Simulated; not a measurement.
Kinetic energies: the exact non-interacting value of the Kohn-Sham orbitals and orbital-free approximations, as 100 (|E| - |E exact|)/|E exact|, negative where the magnitude is too small. Species: Li+ [He]; He+ 1s1; S+ [Ne] 3s2 3p3; Hs+ [Rn] 5f14 6d5 7s2; Ga+ [Ar] 3d10 4s2. Calculated with a radial shooting solver on a logarithmic mesh with Libxc functionals: non-relativistic Kohn-Sham, exchange-only LDA, spin-polarised, spherical densities, point nucleus. Every spin shell is full or empty, so the densities are truly spherical. Functionals are evaluated on that one density, not self-consistently.

functional           Li+      He+       S+      Hs+      Ga+
exact (hartree)  7.00865  1.91259  395.195  37535.1  1918.90
Thomas-Fermi      -10.03    -8.64    -7.28    -4.18    -6.27
von Weizsacker     0.00    0.00   -39.29   -68.03   -51.25
TF + vW           +89.97   +91.36   +53.44   +27.79   +42.48
TF + vW/9          +1.08    +2.47    -0.53    -0.63    -0.85
TF + vW/5          +9.97   +11.36    +4.87    +2.22    +3.48
LC94               +0.70    +1.99    +0.16    +0.04    -0.09
APBEK              +0.61    +1.85    +0.29    +0.05    0.00
revAPBEK           +1.49    +2.74    +0.65    +0.17    +0.23
Perdew 92          +1.11    +2.49    -0.52    -0.62    -0.84
Thakkar            +0.97    +2.20    -0.05    -0.85    -0.55
Pearson            -3.79    -2.57    -1.55    -0.75    -1.26
LKT               +60.36   +62.19   +30.58   +14.22   +23.01
PG1               +52.80   +54.82   +24.76   +11.05   +18.21
DePristo-Kress     +1.02    +2.57    +0.06    -0.20    -0.18
Ernzerhof          +4.58    +6.29    +0.09    -0.45    -0.48

Timing: 5 timed runs behind this took 0.09 to 0.5 s of wall time each (median 0.17 s), on one thread (processor not recorded).
